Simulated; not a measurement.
Rn LXXXIII, configuration [He] 2s2.

All-electron calculation, scalar-relativistic Kohn-Sham, BLYP, spin-polarised, spherical densities, finite nucleus; Fermi nuclear charge, rms radius 5.6915 fm. Program: a radial shooting solver on a logarithmic mesh with Libxc functionals.

Energy parts (eV):
total: -279928.80
kinetic: 353728.38
electron-nucleus: -637924.59
Hartree: 6586.42
exchange-correlation: -2319.00

Orbitals (lengths in bohr, moments of r in powers of bohr):
| orbital | occ. | eigenvalue (eV) | <r> |
|---|---|---|---|
| 1s | 2 | -109565.5 | 0.01499 |
| 2s | 2 | -27416.31 | 0.06095 |

The highest occupied level is 2s at -27416 eV. For comparison, the ionisation energy in NIST's Atomic Spectra Database is 27490 eV (theoretical). In exact Kohn-Sham theory the highest level is minus the ionisation energy, but local and semilocal functionals leave it too shallow, through self-interaction and a potential that decays too fast; potentials with the right tail come closer.

Beside tabulated values, note that scalar-relativistic runs lack spin-orbit coupling.

Run time: the run behind this needed 0.05 s of wall time on one thread (processor not recorded).
